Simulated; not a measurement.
The table gives one normalised radial function P(r) = r R(r) of Rn2+ in [Hg] 6p4 (r in bohr). All-electron calculation, scalar-relativistic Kohn-Sham, PBE, spin-unpolarised, spherical densities, finite nucleus; Fermi nuclear charge, rms radius 5.6915 fm. Program: a radial shooting solver on a logarithmic mesh with Libxc functionals.

| r | P |
|---|---|
| 0.002247 | 0.1880 |
| 0.002616 | 0.2031 |
| 0.003046 | 0.2177 |
| 0.003517 | 0.2306 |
| 0.004095 | 0.2423 |
| 0.004767 | 0.2512 |
| 0.005505 | 0.2558 |
| 0.006409 | 0.2552 |
| 0.007461 | 0.2474 |
| 0.008616 | 0.2316 |
| 0.01003 | 0.2045 |
| 0.01168 | 0.1650 |
| 0.01349 | 0.1151 |
| 0.0157 | 0.0491 |
| 0.01828 | -0.0294 |
| 0.02111 | -0.1121 |
| 0.02457 | -0.2026 |
| 0.02861 | -0.2874 |
| 0.03304 | -0.3514 |
| 0.03846 | -0.3879 |
| 0.04478 | -0.3780 |
| 0.05171 | -0.3150 |
| 0.0602 | -0.1877 |
| 0.07008 | -0.0060 |
| 0.08159 | 0.2052 |
| 0.09422 | 0.3940 |
| 0.1097 | 0.5287 |
| 0.1277 | 0.5438 |
| 0.1475 | 0.4163 |
| 0.1717 | 0.1380 |
| 0.1999 | -0.2294 |
| 0.2308 | -0.5622 |
| 0.2687 | -0.7754 |
| 0.3128 | -0.7470 |
| 0.3613 | -0.4695 |
| 0.4206 | 0.0279 |
| 0.4896 | 0.5994 |
| 0.5655 | 1.0608 |
| 0.6583 | 1.3422 |
| 0.7664 | 1.3661 |
| 0.8851 | 1.1875 |
| 1.03 | 0.8823 |
| 1.2 | 0.5649 |
| 1.385 | 0.3221 |
| 1.613 | 0.1525 |
| 1.877 | 0.0607 |
| 2.186 | 0.0200 |
| 2.524 | 0.0057 |
| 2.939 | 0.0012 |
| 3.421 | 0.0002 |
| 3.951 | 0.0000 |
| 4.599 | 0.0000 |
| 5.354 | 0.0000 |
| 6.184 | 0.0000 |
| 7.199 | 0.0000 |

Which n and l does it have? It may be an empty orbital.

Answer. n = 5, l = 0: the number of nodes gives n - l - 1 = 4, the rise at small r (about r^(l+1), flatter next to the nucleus through relativity) gives l, and the extent must fit the shell. The curve is that of 5s. 5s: eigenvalue -221.37 eV, 4 radial nodes at r = 0.0173, 0.0704, 0.182, 0.417 bohr, <r> = 0.769 bohr, 90 % of the charge inside 1.09 bohr.

Run time: the run behind this took 0.16 s of wall time on one thread (processor not recorded).
